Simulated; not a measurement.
Neutral oganesson, configuration [Rn] 5f14 6d10 7s2 7p6 (a chosen configuration; the ground configuration is not known).

All-electron calculation, scalar-relativistic Kohn-Sham, exchange-only LDA, spin-polarised, spherical densities, point nucleus. Program: a radial shooting solver on a logarithmic mesh with Libxc functionals.

Energy parts (eV):
| part | energy |
|---|---|
| total | -1481718.58 |
| kinetic | 2151915.25 |
| electron-nucleus | -4126712.39 |
| Hartree | 512708.55 |
| exchange | -19629.99 |

Orbitals (lengths in bohr, moments of r in powers of bohr):
| orbital | occ. | eigenvalue (eV) | <r^2> |
|---|---|---|---|
| 1s | 2 | -225880.0 | 0.0001119 |
| 2s | 2 | -47377.72 | 0.001622 |
| 2p | 6 | -33511.37 | 0.001859 |
| 3s | 2 | -12856.53 | 0.01077 |
| 3p | 6 | -9198.296 | 0.01391 |
| 3d | 10 | -7333.863 | 0.01203 |
| 4s | 2 | -3785.108 | 0.04817 |
| 4p | 6 | -2609.796 | 0.06476 |
| 4d | 10 | -1902.961 | 0.07010 |
| 4f | 14 | -1276.507 | 0.06248 |
| 5s | 2 | -1048.893 | 0.1820 |
| 5p | 6 | -652.4746 | 0.2566 |
| 5d | 10 | -389.2197 | 0.3245 |
| 6s | 2 | -225.3524 | 0.7034 |
| 5f | 14 | -152.8967 | 0.4313 |
| 6p | 6 | -110.5075 | 1.117 |
| 6d | 10 | -34.7298 | 1.920 |
| 7s | 2 | -27.5842 | 3.512 |
| 7p | 6 | -6.1589 | 8.532 |

The highest occupied level is 7p at -6.159 eV. Summed over all electrons, <r^2> = 99.01 bohr^2, which gives a Langevin (diamagnetic) susceptibility term of -78.4 x 10^-6 cm^3/mol.

Timing: the run behind this took 0.44 s of wall time on one thread (processor not recorded).
